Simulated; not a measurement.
Calculated with an electronic-structure code (gas phase, PBE0-D4/def2-TZVP geometries, no zero-point term in ΔE). CBS: MP2 limit from def2 TZ/QZ plus the TZ coupled-cluster correction, frozen cores. This one scheme is used for every species. For Se outer-core shells are correlated without core-valence functions, which leaves a few kJ/mol of doubt a bond. Scalar relativity is left out up to krypton. One conformer a species, not always the lowest.

Reaction (formal exchange of groups at the Se–Si bond): `CO[SiH](F)[Se]C` + `C=N` → `C[Se]C=N` + `CO[SiH2]F`

`CO[SiH](F)[Se]C`:

Z-matrix (Å, degrees):
```
C
O 1 1.412
H 1 1.090 2 107.9
H 1 1.094 2 111.4 3 119.5
H 1 1.095 2 111.1 3 -119.1
Si 2 1.622 1 126.0 3 -175.0
Se 6 2.252 2 109.9 1 61.2
F 6 1.589 2 105.4 1 -177.5
H 6 1.484 2 113.5 1 -61.4
C 7 1.960 6 95.9 2 -163.2
H 10 1.087 7 110.1 6 -79.0
H 10 1.089 7 110.2 6 43.3
H 10 1.088 7 106.4 6 161.9
```

`C=N`:

Cartesian coordinates in Å:
```
C -0.375 0.107 0.010
N 0.861 0.356 0.001
H -0.813 -0.897 -0.025
H -1.079 0.940 0.056
H 1.406 -0.506 -0.043
```

`C[Se]C=N`:

Z-matrix (Å, degrees):
```
C
Se 1 1.943
H 1 1.089 2 106.3
H 1 1.088 2 110.6 3 -118.4
H 1 1.088 2 110.6 3 118.3
C 2 1.896 1 97.0 3 -179.1
N 6 1.258 2 121.0 1 -179.8
H 6 1.098 2 113.1 1 0.2
H 7 1.018 6 111.3 2 -179.9
```

`CO[SiH2]F`:

Z-matrix (Å, degrees):
```
C
O 1 1.412
H 1 1.094 2 110.6
H 1 1.091 2 108.3 3 119.2
H 1 1.096 2 111.7 3 -121.3
Si 2 1.623 1 125.2 3 82.5
F 6 1.598 2 111.1 1 -70.1
H 6 1.474 2 106.8 1 172.1
H 6 1.483 2 110.6 1 47.2
```

| species | SCS-MP2/def2-QZVPP energy (Eh) |
| --- | --- |
| `CO[SiH](F)[Se]C` | -2944.76821 |
| `C=N` | -94.47358 |
| `C[Se]C=N` | -2534.11476 |
| `CO[SiH2]F` | -505.09756 |

**Question.** Work out ΔE.

**Answer.** ΔE = (-2534.11476) + (-505.09756) − (-2944.76821) − (-94.47358) = 0.02947 Eh = +0.80 eV. CCSD(T)/CBS gives +0.86 eV.

Largest T1 diagnostic among the species: 0.012.

The D4 term adds +0.07 eV with B3LYP and +0.04 eV with PBE0; it sums over pairs of atoms, weighted by their polarisabilities, and B3LYP, whose exchange is more repulsive, gets the larger term. From PBE to PBE0 (25 % exact exchange), in def2-TZVPP and without D4, ΔE moves by +0.08 eV.

B3LYP here is the variant with VWN-RPA as its local correlation; programs differ in this.

Wall-clock times of runs on species here (5 to 13 atoms): PBE0-D4/def2-TZVPP single point (4 runs), 0.8 to 3.1 s each on 2 to 4 threads, plus one NVIDIA H100 GPU for one of the runs; CCSD(T)/def2-QZVPP single point, 21 s on 2 threads; PBE0-D4/def2-TZVP relaxation (4 runs), 8.5 s to 1.7 min each on 2 to 4 threads, plus one NVIDIA H100 GPU for one of the runs; PBE0-D4/def2-TZVP vibrational analysis (3 runs), 11 s to 2.1 min each on 2 to 4 threads. They ran on AMD EPYC 7R13 or Arm Neoverse V2 (where recorded). Some hosts and some GPUs were shared, so the times are rough. The program was a development build.
